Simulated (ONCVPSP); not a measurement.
## What one change does to a pseudopotential (Ra (Z = 88), ONCV)

radium (Ra), optimised norm-conserving Vanderbilt (ONCV), made with ONCVPSP 4.0.1 (PBE, fully relativistic). Core [Xe] 4f14 5d10, reference 6s2 6p6 7s0.5 (charge +1.5). Waves: 6s+7s: rc 2.70 bohr, ncon 3, nbas 6, qcut 5.6 1/bohr, 2 projectors; 6p: rc 3.40 bohr, ncon 4, nbas 9, qcut 3.4 1/bohr, 2 projectors, debl 0.4 Ha; d scattering state at 0.35 Ha: rc 2.70 bohr, ncon 4, nbas 9, qcut 3.9 1/bohr, 3 projectors, debl 2 Ha. Local part: polynomial inside 1.75 bohr (lpopt 3, dvloc0 6 Ha). Core correction: Teter function, fcfact 2, rcfact 1.7.

Open shells are filled in proportion to 2j + 1.

In the p channel the program set the typed energies aside and used -0.874, 0.050 Ha (j = l + 1/2; the other j can differ). In the d channel the program set the typed energies aside and used 0.050, 2.050, 4.050 Ha (j = l + 1/2; the other j can differ).

Change: core correction none.

Cutoffs: the cutoffs (Ha) at which the residual kinetic energy of the hardest occupied pseudo-wave falls to 1 and 0.1 mHa per electron; they do not see the model core or the augmentation charge, which bear on the density cutoff. Errors are all-electron minus pseudo energies relative to the spin-unpolarised reference configuration.

What does the change do?

The potential gets neither clearly harder nor softer (8.3 Ha and 10 Ha → 8.3 Ha and 10 Ha); of the 4 tests that both files solve, the error grows in 0 and shrinks in 4 by more than 15 % and 0.3 meV (median size 4.1 → 1.2 meV); neither file shows a bound ghost.

| quantity | base | changed |
| --- | --- | --- |
| cutoff, loose | 8.3 Ha | 8.3 Ha |
| cutoff, tight | 10 Ha | 10 Ha |
| bound ghosts | none | none |
| GHOST(+) flags under 300 eV | p1/2 at 26.7 eV | p1/2 at 26.7 eV |
| error for 6s2 6p6 7s2, meV [ΔE -9.89 eV] | -16 | +2.4 |
| error for 6s2 6p6 7s1, meV [ΔE -4.45 eV] | -3.2 | +0.5 |
| error for 6s2 6p6 7s0, meV [ΔE 5.68 eV] | -4.8 | +1.0 |
| error for 6s2 6p6 7s1 7p1, meV [ΔE -7.59 eV] | -3.3 | +1.4 |
| s: phases at 2.75 bohr within 0.05 rad from the reference energy up to (Ha; the scan ends near 5) | 3.0 | 3.0 |
| p3/2: phases at 3.45 bohr within 0.05 rad from the reference energy up to (Ha; the scan ends near 5) | 2.2 | 2.2 |
| p1/2: phases at 3.45 bohr within 0.05 rad from the reference energy up to (Ha; the scan ends near 5) | 0.8 | 0.8 |
| d5/2: phases at 2.75 bohr within 0.05 rad from the reference energy up to (Ha; the scan ends near 5) | to the end of the scan | to the end of the scan |
| d3/2: phases at 2.75 bohr within 0.05 rad from the reference energy up to (Ha; the scan ends near 5) | to the end of the scan | to the end of the scan |

Timing: of two timed runs behind this, the shorter took 17 s of wall time and the longer 19 s, on one thread (processor not recorded).
